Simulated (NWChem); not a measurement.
```json
[
 {"": "A", "SMILES": "[CH3][ZrH3]", "formula": "CH6Zr", "geometry optimised at": "PBE0/def2-SVP"},
 {"": "B", "SMILES": "B(Br)(N)O", "formula": "BNH3OBr", "geometry optimised at": "PBE-D3(BJ)/def2-SVP"},
 {"": "C", "SMILES": "N[Te]O", "formula": "NH3TeO", "geometry optimised at": "PBE0/def2-SVP"},
 {"": "D", "SMILES": "FB(SC)F", "formula": "CH3BF2S", "geometry optimised at": "PBE-D3(BJ)/def2-SVP"}
]
```

**Question.** Rank by lowest singlet excitation energy, lowest first, as NWChem gives it at PBE/def2-SVP, full TDDFT; def2 core potentials past Kr. Flexible species stand in one conformer each, which need not be the lowest.

**Answer.** C (3.53 eV), A (3.87 eV), D (6.38 eV), B (7.02 eV)
